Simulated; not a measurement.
Calculated with an electronic-structure code (gas phase, PBE0-D4/def2-TZVP geometries, no zero-point term in ΔE). CCSD(T)/CBS adds triple-zeta CCSD(T) − MP2 to the extrapolated MP2 energy (def2 sets, frozen cores). This one scheme is used for every species. Functionals use def2-TZVPP. Elements past krypton have def2 core potentials. For Sn outer-core shells are correlated without core-valence functions, which leaves a few kJ/mol of doubt a bond. One conformer a species, not always the lowest.

Consider the cleavage of the B–Sn bond: `C[BH][SnH2][Cl]` + `C[SiH2]O` → `CBO[SiH2]C` + `[Cl][SnH3]`.

**Question.** Is it downhill or uphill in electronic energy at CCSD(T)/CBS, and by how much? (Estimate.)

**Answer.** Computed: Downhill: ΔE = -143.7 kJ/mol.

**Question.** What do these levels give: r2SCAN0-D4, B2PLYP, r2SCAN, SCS-MP2/def2-QZVPP, MP2/CBS(def2), CCSD/CBS(def2)? (Estimate.)

**Answer.** The calculation gave: r2SCAN0-D4 -151.3, B2PLYP -153.4, r2SCAN -149.9, SCS-MP2/def2-QZVPP -148.3, MP2/CBS(def2) -141.9, CCSD/CBS(def2) -144.5 kJ/mol.

Largest T1 diagnostic among the species: 0.012.

From BLYP to BHLYP (50 % exact exchange), in def2-TZVPP and without D4, ΔE moves by −9.5 kJ/mol. At CCSD(T), def2-SVP lies −31.6 kJ/mol from the extrapolated value and def2-TZVPP −6.3 kJ/mol. Leaving LDA and LC-ωPBE aside and taking each functional with its dispersion term where it has one, the values, not all of them listed here, spread over 21.9 kJ/mol, from B97M-V to revPBE-D4. LDA lies −10.7 kJ/mol from PBE without D4.

Wall times of runs on species here (5 to 14 atoms): revPBE-D4/def2-TZVPP single point (4 runs), 0.9 to 3.1 s each; r2SCAN0-D4/def2-TZVPP single point (4 runs), 1.7 to 4.8 s each; MP2/def2-QZVPP single point (3 runs), 4.4 to 29 s each; PBE0-D4/def2-TZVP vibrational analysis (4 runs), 15 s to 3.5 min each. They ran on 2 to 4 threads of Intel Xeon 6975P-C or Intel Xeon Platinum 8259CL (where recorded). Some hosts were shared, so the times are rough. The program was a development build.
